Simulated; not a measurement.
**Question.** Name a neutral molecule of Al, C, Cl, O and H with HOMO energy (PBE0/def2-TZVPP) between -7.85 and -7.55 eV and size of the dipole moment (PBE/def2-TZVPP) between 1.15 and 1.45 D (PBE0-D4/def2-TZVP geometry).

**Answer.** `C[O][Al]([OH])[CH2]Cl` (-7.71 eV, 1.42 D); `[CH3][Al]([OH])[CH2]Cl` (-7.66 eV, 1.32 D). Other molecules can fit too; these were computed, each in one conformer that needn't be the lowest.

Wall-clock times of runs on species here: PBE0-D4/def2-TZVP relaxation (2 runs), 28 to 46 s each. They ran on 2 to 4 threads of AMD EPYC 7R13 or Intel Xeon Platinum 8488C, plus one NVIDIA H100 GPU for one of the runs. Shared hosts and GPUs; development build.
